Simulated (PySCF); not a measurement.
**Finite-field polarisability of Sb⁻ (antimony, charge -1)**

[Kr] 4d10 5s2 5p4, high-spin 3P determinant. Calculation: PySCF 2.14, in aug-cc-pVTZ-PP with ECP28MDF; a scalar-relativistic core potential. Frozen: 4s2 4p6 4d10. Energy changes in a uniform field (μhartree):

| axis | F (au) | HF | MP2 | CCSD | CCSD(T) |
| --- | --- | --- | --- | --- | --- |
| x | 0.0015 | -102.796 | -108.747 | -109.231 | -111.043 |
| x | 0.003 | -411.463 | -435.298 | -437.270 | -444.533 |
| y | 0.0012 | -108.764 | -115.365 | -115.323 | -118.329 |
| y | 0.0024 | -436.063 | -461.528 | -461.915 | -473.827 |

By symmetry the remaining axis equals x.

Q: Derive α along x at CCSD(T) from the two fields.

A: With ΔE = −αF²/2 − γF⁴/24, α = −(16 ΔE(F) − ΔE(2F))/(6F²) = 98.68 bohr³.

Q: And the mean polarisability at each level?

A: The components xx, yy, zz at CCSD(T) are 98.68, 164.3, 98.68, the third axis being equal by symmetry to one of the two computed. Means: HF 111.2, MP2 117.8, CCSD 118.1, CCSD(T) 120.5 bohr³.

The polarisability of an anion needs two sets of diffuse s and p functions; this basis lacks them, so these values show the method and not the converged property.
